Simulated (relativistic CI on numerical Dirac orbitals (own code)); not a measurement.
## Sensitivity of the levels of At XVI to α and to the nuclear radius

Computed by Dirac-Coulomb-Breit CI, KLI orbitals optimised for each configuration, derivatives by finite differences, unscaled Slater integrals, QED left out (own radial code, finite nucleus).

Configurations in the expansion (outside the closed core [Kr] 4d10 4f14 5s2): 5p6 5d2, 5p6 5d 5f, 5p5 5d3, 5p6 5d 6s, 5p6 5f2, 5p6 5d 6p, 5p6 6s2. Double excitations out of closed p, d and f shells are left out; levels of such configurations are missing from the list, as are those of other unlisted configurations, and high levels can miss mixing partners.

With x = (α/α₀)² − 1 an excitation energy changes as ω = ω₀ + qx; K = 2q/ω₀ is the relative enhancement. Terms are leading LS components, so labels can repeat. The field-shift factor is F = δν/δ⟨r²⟩ for the transition from the lowest level.

Lowest level 5p6 5d2 3F_2.

```tsv
Level	ω₀ (cm⁻¹)	q (cm⁻¹)	K	F (GHz/fm²)
5p6 5d2 3P_0	29621	3911	0.264	0.786
5p6 5d2 3F_3	39408	42440	2.15	3.42
5p6 5d2 3P_2	54784	41500	1.51	3.99
5p6 5d2 3F_4	58244	47610	1.63	4.14
5p6 5d2 3P_1	59375	42520	1.43	3.83
5p6 5d2 1G_4	93635	80640	1.72	6.99
5p6 5d2 3P_2	101440	85440	1.68	7.94
5p6 5d2 1S_0	137918	81030	1.18	8.35
5p6 5d 6s 3D_1	582054	-170500	-0.586	492
5p6 5d 6s 3D_2	585815	-168600	-0.576	489
5p5 5d3 5F°_2	596161	30590	0.103	18.6
5p5 5d3 5D°_1	599607	34430	0.115	18.5
5p5 5d3 5D°_0	606957	37130	0.122	18.8
5p5 5d3 5F°_3	614105	46220	0.151	20.2
5p6 5d 6s 3D_3	626836	-126600	-0.404	497
5p5 5d3 5D°_3	627078	51250	0.163	20.5
5p5 5d3 5S°_2	629180	71550	0.227	21.5
5p5 5d3 5F°_4	631096	73120	0.232	22.7
5p6 5d 6s 1D_2	634545	-123100	-0.388	487
5p5 5d3 3F°_2	638498	70240	0.22	21.5
5p5 5d3 3D°_1	642727	71890	0.224	20.6
5p5 5d3 5G°_5	644611	75640	0.235	23.1
5p5 5d3 3G°_3	647062	69540	0.215	22.1
```

At this charge energies of transitions that change n are usually good to better than 1 %, and those within a shell (Δn = 0) to a few per cent. Terms inside the open d or f shell come out 10 to 20 % too wide with unscaled integrals. Levels and lines within the n = 5 or 6 shells can be off by up to 10 % or somewhat more, and those that change n by about 2 %, since core polarisation is missing.
